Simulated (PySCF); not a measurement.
BiI$_{2}$, doublet, at a GFN2-xTB geometry (such geometries of metal compounds can be far from the true shape) (the spin is typed, not shown lowest) (core potentials on Bi, I).

The PySCF input:
```python
from pyscf import gto, scf, dft

mol = gto.M(
    atom='''
Bi    0.89619474    0.44438201    0.28746279
I    -1.04089611    1.21333620   -1.58129724
I    -0.36257867   -1.90925520    1.13111966
''',
    basis='def2-svp',
    ecp={'Bi': 'def2-svp', 'I': 'def2-svp'},
    spin=1,
    verbose=4,
)

mf = dft.UKS(mol)
mf.xc = 'pbe'
mf.kernel()
mf.analyze()
```

What does this run give for the dipole moment, nuclear repulsion energy, number of basis functions, HOMO energy, total energy, <S^2>?


| Property | Result |
|---|---|
| dipole moment | 2.59 D |
| nuclear repulsion energy | 296.3059 Eh |
| number of basis functions | 78 |
| HOMO energy | -4.95 eV |
| total energy | -810.1234 Eh |
| <S^2> | 0.752 |

These values belong to the state on which the SCF converged, which isn't shown to be the lowest.
